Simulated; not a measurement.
Coulomb parameter of the 5f shell of the plutonium ion Pu+ in the model configuration [Rn] 5f6 7s1, as a second difference U = [E(n + 0.25) + E(n - 0.25) - 2 E(n)] / (0.25)^2 with all orbitals relaxed. "Bare": the charge of the atom changes with n. "Screened": the 7s shell takes up the change at fixed total charge, which measures U(5f,5f) + U(7s,7s) - 2 U(5f,7s). Method: scalar-relativistic Kohn-Sham, SCAN, spin-unpolarised, spherical densities, finite nucleus; meta-GGA in the generalised Kohn-Sham scheme; Fermi nuclear charge, rms radius 5.8948 fm; computed with a radial shooting solver on a logarithmic mesh with Libxc functionals.

case                 configuration  E - E(n) (eV)
start                 [Rn] 5f6 7s1          0.000
bare +0.25         [Rn] 5f6.25 7s1         -1.689
bare -0.25         [Rn] 5f5.75 7s1          2.372
screened +0.25  [Rn] 5f6.25 7s0.75          0.283
screened -0.25  [Rn] 5f5.75 7s1.25         -0.128

U(bare) = 10.923 eV, U(screened by 7s) = 2.482 eV, against the Slater integral F0(5f,5f) = 17.855 eV with frozen orbitals.

Timing: 5 timed runs behind this took 0.21 to 0.26 s of wall time each (median 0.23 s), on one thread (processor not recorded).
